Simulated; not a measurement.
Values are calculated unless marked as measured or tabulated.
Ts-, 118 electrons, occupied as [Rn] 5f14 6d10 7s2 7p6.

Level of theory: scalar-relativistic Kohn-Sham, PBE, spin-unpolarised, spherical densities, finite nucleus; Fermi nuclear charge, rms radius 6.13 fm (estimated from 0.836 A^(1/3) + 0.57 fm); hard spherical wall at 6 bohr (a radial shooting solver on a logarithmic mesh with Libxc functionals).

Energy parts (eV):
| part | energy |
|---|---|
| total | -1439173.41 |
| kinetic | 1989056.36 |
| electron-nucleus | -3911630.90 |
| Hartree | 503642.08 |
| exchange-correlation | -20240.95 |

Orbitals (lengths in bohr, moments of r in powers of bohr; <r^-3> diverges for s and p1/2; r(max) is where P^2 peaks):
orbital,occ.,eigenvalue (eV),<r^-3>,<r>,r(max)
1s,2,-217266.7,-,0.008966,0.004617
2s,2,-45264.15,-,0.03774,0.03127
2p,6,-32811.92,144500,0.03921,0.02996
3s,2,-12268.01,-,0.09922,0.09150
3p,6,-8967.727,38800,0.1105,0.1018
3d,10,-7152.036,3164,0.1026,0.08482
4s,2,-3588.457,-,0.2115,0.2033
4p,6,-2523.049,11490,0.2416,0.2319
4d,10,-1833.877,888.9,0.2499,0.2351
4f,14,-1218.768,208.5,0.2361,0.1973
5s,2,-975.1085,-,0.4142,0.4031
5p,6,-616.3716,3398,0.4853,0.4684
5d,10,-360.7593,236.2,0.5439,0.5136
6s,2,-196.1756,-,0.8216,0.7831
5f,14,-130.2718,43.09,0.6251,0.5554
6p,6,-93.2078,769.5,1.025,0.9539
6d,10,-21.3812,37.08,1.354,1.180
7s,2,-15.0896,-,1.895,1.680
7p,6,2.4788,73.64,2.814,2.443
7d,0,12.4682,3.166,3.666,3.750
6f,0,16.7215,0.4522,3.477,3.741

The highest occupied level is 7p at 2.479 eV. The density falls to 0.001 e/bohr^3 at r = 4.90 bohr. The electron density at the nucleus is 6.518e+07 e/bohr^3 (large components only). The pressure on the wall is 7.86 GPa.

Time and hardware: the calculation behind this needed 0.2 s of wall time on one thread (processor not recorded).
